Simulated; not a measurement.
Pa V, 87 electrons, occupied as [Rn] 5f1 (the NIST ground configuration).

All-electron calculation, scalar-relativistic Kohn-Sham, PBEsol, spin-unpolarised, spherical densities, point nucleus. Program: a radial shooting solver on a logarithmic mesh with Libxc functionals.

Energy parts (hartree):
| part | energy |
|---|---|
| total | -27196.7399 |
| kinetic | 31879.8564 |
| electron-nucleus | -68643.7639 |
| Hartree | 10021.9922 |
| exchange-correlation | -454.8246 |

Orbitals (lengths in bohr, moments of r in powers of bohr; <r^-3> diverges for s and p1/2):
| orbital | occ. | eigenvalue (hartree) | <r^-3> | <1/r> | <r> |
|---|---|---|---|---|---|
| 1s | 2 | -4154.736 | - | 120.6 | 0.01386 |
| 2s | 2 | -774.7267 | - | 28.40 | 0.05823 |
| 2p | 6 | -645.9176 | 45360 | 23.81 | 0.05413 |
| 3s | 2 | -195.8969 | - | 10.47 | 0.1502 |
| 3p | 6 | -160.0599 | 10960 | 9.179 | 0.1543 |
| 3d | 10 | -128.5350 | 1229 | 8.529 | 0.1403 |
| 4s | 2 | -50.57861 | - | 4.564 | 0.3259 |
| 4p | 6 | -38.87213 | 2863 | 4.022 | 0.3507 |
| 4d | 10 | -26.94412 | 291.9 | 3.633 | 0.3643 |
| 4f | 14 | -14.23348 | 64.76 | 3.287 | 0.3622 |
| 5s | 2 | -12.22939 | - | 2.049 | 0.6812 |
| 5p | 6 | -8.63048 | 668.8 | 1.769 | 0.7669 |
| 5d | 10 | -4.80517 | 55.25 | 1.464 | 0.9027 |
| 6s | 2 | -2.99436 | - | 0.8916 | 1.477 |
| 6p | 6 | -2.08434 | 121.0 | 0.7314 | 1.765 |
| 5f | 1 | -1.39735 | 5.628 | 0.9421 | 1.384 |

The highest occupied level is 5f at -38.024 eV. The density falls to 0.001 e/bohr^3 at r = 3.46 bohr. For comparison, the ionisation energy in NIST's Atomic Spectra Database is 44.3 eV (theoretical). In exact Kohn-Sham theory the highest level is minus the ionisation energy, but local and semilocal functionals leave it too shallow, through self-interaction and a potential that decays too fast; potentials with the right tail come closer.

Beside tabulated values, note that spin-unpolarised runs miss the spin-polarisation part of the exchange energy of open shells, and scalar-relativistic runs lack spin-orbit coupling.

Time and hardware: the calculation behind this needed 0.19 s on one thread (processor not recorded).
